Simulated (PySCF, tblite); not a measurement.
Isomers of C2H10NSi4 (doublet state). Method: GFN2-xTB as coded in tblite; computed harmonic values from a numerical Hessian at the method's own geometry, unscaled. Against measured fundamentals such values can be off by several per cent, at times by over 20. Modes of hydrogen on silicon can be 10 to 20 % off. One conformer each. Open shells enter through the occupations alone, without spin polarisation, and single modes of such species can be off by tens of per cent.

Electronic energies: B3LYP/pcH-1 single points on the GFN2-xTB geometries (PySCF, gas phase).

| SMILES | electronic energy, lowest = 0 (kcal/mol) |
| --- | --- |
| [SiH2]N([SiH3])[SiH2]C#C[SiH3] | 1.5 |
| [SiH2]C#C[SiH2]N([SiH3])[SiH3] | 2.2 |
| [SiH3]C#C[SiH]N([SiH3])[SiH3] | 0.0 |

Problem. How do GFN2-xTB zero-point energies change the relative energies?

Solution. 
```json
{"SMILES": "[SiH3]C#C[SiH]N([SiH3])[SiH3]", "ZPE (kcal/mol)": "59.2", "of it from modes above 1550 cm⁻¹": "35.2", "electronic (kcal/mol)": "0.0", "with ZPE, lowest = 0 (kcal/mol)": "0.0", "lowest mode (cm⁻¹)": "10", "rings": "0"}
{"SMILES": "[SiH2]N([SiH3])[SiH2]C#C[SiH3]", "ZPE (kcal/mol)": "59.0", "of it from modes above 1550 cm⁻¹": "35.1", "electronic (kcal/mol)": "1.5", "with ZPE, lowest = 0 (kcal/mol)": "1.3", "lowest mode (cm⁻¹)": "12", "rings": "0"}
{"SMILES": "[SiH2]C#C[SiH2]N([SiH3])[SiH3]", "ZPE (kcal/mol)": "58.9", "of it from modes above 1550 cm⁻¹": "35.3", "electronic (kcal/mol)": "2.2", "with ZPE, lowest = 0 (kcal/mol)": "1.9", "lowest mode (cm⁻¹)": "11", "rings": "0"}
```

The zero-point energies span 0.3 kcal/mol, from `[SiH2]C#C[SiH2]N([SiH3])[SiH3]` to `[SiH3]C#C[SiH]N([SiH3])[SiH3]`. The order is unchanged.

Problem. And how do the electronic energies of GFN2-xTB itself compare?

Solution. `[SiH3]C#C[SiH]N([SiH3])[SiH3]` 0.6; `[SiH2]N([SiH3])[SiH2]C#C[SiH3]` 4.9; `[SiH2]C#C[SiH2]N([SiH3])[SiH3]` 0.0 kcal/mol, lowest = 0. Against the energies above, taken from the same isomer `[SiH3]C#C[SiH]N([SiH3])[SiH3]`, the largest difference is 2.8 kcal/mol.

Wall time of the runs with 17 atoms in the input: PySCF (3 runs), 2.2 to 4.2 min each. They ran on one thread of various Arm Neoverse processors. The times give a sense of scale. The hosts were shared with other jobs, which can slow a run.
